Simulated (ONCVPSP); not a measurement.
Building the ONCV potential for radon (Rn) (PBE, non-relativistic).

Input for ONCVPSP 4.0.1:

```
# ATOM AND REFERENCE CONFIGURATION
# atsym  z   nc   nv     iexc    psfile
  Rn 86.00   13    2        4      upf
#
#   n    l    f
    1    0    2.00
    2    0    2.00
    2    1    6.00
    3    0    2.00
    3    1    6.00
    3    2   10.00
    4    0    2.00
    4    1    6.00
    4    2   10.00
    4    3   14.00
    5    0    2.00
    5    1    6.00
    5    2   10.00
    6    0    2.00
    6    1    5.75
#
# PSEUDOPOTENTIAL AND OPTIMIZATION
# lmax
    1
#
#   l,   rc,      ep,       ncon, nbas, qcut
    0    1.80    0.00    5    9    4.00
    1    2.10    0.00    5    9    4.20
#
# LOCAL POTENTIAL
# lloc, lpopt,  rc(5),   dvloc0
    4    5    1.60    0.00
#
# VANDERBILT-KLEINMAN-BYLANDER PROJECTORs
# l, nproj, debl
    0    1    2.90
    1    2    0.30
#
# MODEL CORE CHARGE
# icmod, fcfact, rcfact
    1    0.60    0.00
#
# LOG DERIVATIVE ANALYSIS
# epsh1, epsh2, depsh
   -2.00    5.00    0.02
#
# OUTPUT GRID
# rlmax, drl
    6.00    0.01
#
# TEST CONFIGURATIONS
# ncnf
    4
# nvcnf
#   n    l    f
    2
    6    0    2.00
    6    1    6.00
#
    2
    6    0    2.00
    6    1    5.00
#
    2
    6    0    2.00
    6    1    4.00
#
    2
    6    0    2.00
    6    1    2.00
#
```

Command:

```bash
oncvpspnr.x < Rn.dat > Rn.out
```

Output (shortened: citation, most of the input echo, consistency checks and plot data are left out):

```
ONCVPSP  (Optimized Norm-Conservinng Vanderbilt PSeudopotential)
scalar-relativistic version 4.0.1

#   n    l    f        energy (Ha)
    1    0    2.00    -3.2068901E+03
    2    0    2.00    -5.4692819E+02
    2    1    6.00    -5.2773232E+02
    3    0    2.00    -1.3350865E+02
    3    1    6.00    -1.2427137E+02
    3    2   10.00    -1.0702447E+02
    4    0    2.00    -3.1358048E+01
    4    1    6.00    -2.7216287E+01
    4    2   10.00    -1.9536324E+01
    4    3   14.00    -9.0213801E+00
    5    0    2.00    -5.9738714E+00
    5    1    6.00    -4.4897560E+00
    5    2   10.00    -1.9881575E+00
    6    0    2.00    -6.9357577E-01
    6    1    5.75    -3.5896910E-01

Reference configufation results
  iterations    25
  all-electron total energy (Ha)   -2.18704875D+04

Begin loop to  construct optimized pseudo wave functions
and semi-local pseudopoentials for all angular momenta

Calculating optimized projector #   1

 for l=   0

    Fraction of norm inside rc  0.349081
    Optimizing pswf for qcut=   3.99 a_B^-1,  ecut=   7.96 Ha
    Residual kinetic energy error=  4.08D-03 Ha
 ERROR pspot:  first pseudo wave function has node,          program will stop
 ERROR pspot: try changing psp parameters for this l
```

oncvpspnr.x prints “scalar-relativistic version” in its banner although the run is non-relativistic.

The run stopped because the optimised pseudo-wave of the first projector has a node, so the radial equation cannot be inverted for a potential.

The run took about 0.42 s on one core of a shared server CPU.
